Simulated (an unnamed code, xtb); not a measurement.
## Relative energy of two isomers of C3H5F3O

Structure a is `C[C@H](F)OC(F)F`, a singlet and structure b is `C[C@H](O)C(F)(F)F`, a singlet. Both are isolated molecules in the gas phase, relaxed with B3LYP-D3(BJ)/def2-SVP; the shapes shown needn't be the lowest conformers.

a (Å):

```yaml
atoms:
  - { symbol: C, position_ang: [-2.3547, 0.5197, 0.4893] }
  - { symbol: C, position_ang: [-1.1479, -0.0486, 1.1858] }
  - { symbol: C, position_ang: [0.4251, 0.5433, 2.8209] }
  - { symbol: F, position_ang: [-1.4580, -1.2742, 1.7481] }
  - { symbol: F, position_ang: [0.5302, 1.3603, 3.8724] }
  - { symbol: F, position_ang: [1.4621, 0.7988, 1.9802] }
  - { symbol: O, position_ang: [-0.7647, 0.8304, 2.2043] }
  - { symbol: H, position_ang: [-3.1578, 0.6760, 1.2241] }
  - { symbol: H, position_ang: [-2.7016, -0.1780, -0.2855] }
  - { symbol: H, position_ang: [-2.1022, 1.4829, 0.0241] }
  - { symbol: H, position_ang: [-0.3014, -0.2254, 0.4991] }
  - { symbol: H, position_ang: [0.4969, -0.5092, 3.1454] }
```

b (Å):

```tsv
atom	x (Å)	y (Å)	z (Å)
C	-1.4863	0.7634	0.3460
C	-0.7724	0.7647	1.6852
C	-1.0045	-0.5370	2.4528
F	-0.6592	-1.6219	1.7500
F	-2.2929	-0.6681	2.8086
F	-0.2668	-0.5402	3.5861
O	0.6028	0.9466	1.4606
H	-1.0878	-0.0429	-0.2862
H	-1.3124	1.7238	-0.1583
H	-2.5675	0.6179	0.4789
H	-1.1928	1.5600	2.3341
H	1.0549	0.9449	2.3155
```

Q: Estimate E(b) − E(a) at the level CCSD(T)/def2-SVP + ΔMP2/def2-TZVPP.

A: Calculated at CCSD(T)/def2-SVP + ΔMP2/def2-TZVPP: E(b) − E(a) = −5.0 kcal/mol, so structure b lies lower.

How the difference moves with the method:

```tsv
level	geometry	E(b) − E(a) (kcal/mol)	departure from the last row (kcal/mol)	job, with rough time for the two
GFN2-xTB	GFN2-xTB	+4.9	+9.9	optimisation
HF/STO-3G	GFN2-xTB	+2.7	+7.7	single point, 1.6 s
r2SCAN-D4/def2-SVP	GFN2-xTB	−5.3	−0.3	single point, 7.5 s
B3LYP-D3(BJ)/def2-SVP	B3LYP-D3(BJ)/def2-SVP	−4.1	+0.9	optimisation, 52 s
HF/def2-SVP	B3LYP-D3(BJ)/def2-SVP	−1.9	+3.1	part of the CCSD(T) run
MP2/def2-SVP	B3LYP-D3(BJ)/def2-SVP	−6.4	−1.5	part of the CCSD(T) run
CCSD(T)/def2-SVP	B3LYP-D3(BJ)/def2-SVP	−5.6	−0.6	single point
CCSD(T)/def2-SVP + ΔMP2/def2-TZVPP	B3LYP-D3(BJ)/def2-SVP	−5.0		single point, 66 s
```

As drawn, b has 1 C–C, 1 O–H in place of 1 C–O, 1 C–H.

GFN2-xTB, HF/STO-3G put the two in the other order. The largest departure from CCSD(T)/def2-SVP + ΔMP2/def2-TZVPP is that of GFN2-xTB, 9.9 kcal/mol. The last row adds to CCSD(T) the change of the MP2 difference between the two basis sets, here +0.6 kcal/mol.

With thermal terms from frequencies at re-optimised GFN2-xTB minima (ideal gas, soft modes damped towards free rotors, one conformer each, 298.15 K, 1 atm): the zero-point term adds −0.4 kcal/mol; ΔH is −5.3 and ΔG −4.9 kcal/mol.

The correlated steps freeze 7 core orbitals. Run with the unnamed code, xtb 6.7.1; the last row on 2 threads of Intel(R) Xeon(R) Processor on a shared host.
